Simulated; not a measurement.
Results of a calculation; reference values are marked as such.
Es48+, configuration [Kr] 4d10 4f5. Level of theory: non-relativistic Kohn-Sham, PBE, spin-polarised, spherical densities, point nucleus; open shells are filled with parallel spins first (spin-orbit coupling, left out, can overturn this in heavy ions); relativity is left out, which matters for an element this heavy (a radial shooting solver on a logarithmic mesh with Libxc functionals).

Normalised radial functions P(r) = r R(r), r in bohr:

| r | 4p down |
|---|---|
| 0.0009274 | 0.0044 |
| 0.001329 | 0.0089 |
| 0.001905 | 0.0177 |
| 0.002731 | 0.0349 |
| 0.003914 | 0.0676 |
| 0.00561 | 0.1274 |
| 0.008042 | 0.2312 |
| 0.01153 | 0.3961 |
| 0.01652 | 0.6223 |
| 0.02368 | 0.8524 |
| 0.03394 | 0.9163 |
| 0.04865 | 0.5455 |
| 0.06973 | -0.3663 |
| 0.09995 | -1.2475 |
| 0.1433 | -0.8848 |
| 0.2053 | 0.9243 |
| 0.2943 | 2.1417 |
| 0.4218 | 1.4098 |
| 0.6046 | 0.3345 |
| 0.8667 | 0.0221 |

4p down: eigenvalue -3122.9 eV, 2 radial nodes at r = 0.0614, 0.174 bohr, <r> = 0.311 bohr, 90 % of the charge inside 0.442 bohr.

The calculation behind this needed 0.21 s of wall time on one thread (processor not recorded).
